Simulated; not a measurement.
# Worked example: the step energy

An elementary step of C$_{2}$H$_{10}$AlN, closed shell (C₂H₈AlN ([CH3][Al]([CH3])[NH2]) + H₂ → CH₆AlN ([CH3][AlH][NH2]) + CH₄; Al–C, H–H broken or loosened, Al–H, C–H formed or tightened). “Start” and “end” are the PBE0-D4/def2-TZVP structures reached by relaxing down either side of its saddle point, with the molecules still in contact.

Computed with an electronic-structure code (basis: def2-TZVPP and def2-QZVPP); correlated methods freeze the cores.

Energies in eV:

| quantity | end | start |
| --- | --- | --- |
| Hartree–Fock, triple zeta (X = 3) | -10286.71585 | -10286.21244 |
| Hartree–Fock, quadruple zeta (X = 4) | -10287.11507 | -10286.61599 |
| MP2 correlation, X = 3 | -18.61874 | -18.85312 |
| MP2 correlation, X = 4 | -19.84819 | -20.09529 |
| CCSD(T) correlation, X = 3 | -20.75333 | -20.94104 |

Q: Work out the step energy at the basis limit: extrapolate Hartree–Fock as E(X) = E∞ + A exp(−7.88 √X) and the MP2 correlation as E(X) = E∞ + B X^−2.97 (the exponents that Neese and Valeev fitted for def2-TZVPP and QZVPP), then add CCSD(T) − MP2 in triple zeta.

A: Each step is linear, so take the differences first (end − start): Hartree–Fock -0.50341 (X = 3) and -0.49908 (X = 4); MP2 correlation 0.23438 and 0.24710; CCSD(T) correlation 0.18771.
Two points give E∞ = E(4) + w [E(4) − E(3)], with w = 1/(exp(7.88 (2 − √3)) − 1) = 0.1377 for Hartree–Fock and w = 1/((4/3)^2.97 − 1) = 0.7407 for the correlation.
Hartree–Fock: -0.49908 + 0.1377 × 0.00433 = -0.4985 eV.
MP2 correlation: 0.24710 + 0.7407 × 0.01272 = 0.2565 eV.
CCSD(T) − MP2: 0.18771 − 0.23438 = -0.0467 eV.
Sum: -0.4985 + 0.2565 + (-0.0467) = -0.2887 eV, or -6.66 kcal/mol. Plain CCSD(T) in triple zeta gives -0.3157 eV, so the larger basis shifts the result by 0.0270 eV.

T1 diagnostic: at most 0.011.

Labels in which every atom is bracketed show which atoms are joined, not bond orders.

For scale, one of the runs: CCSD(T)/def2-TZVPP, 275 basis functions, launched by `dft run in.yaml --threads 4 --pin off --events-out ev --progress --plain --max-ram 9574MiB`. Time: 3.3 min of wall clock on 4 CPU threads of an Intel Xeon; the host was shared. Peak host memory: 7.4 GiB.
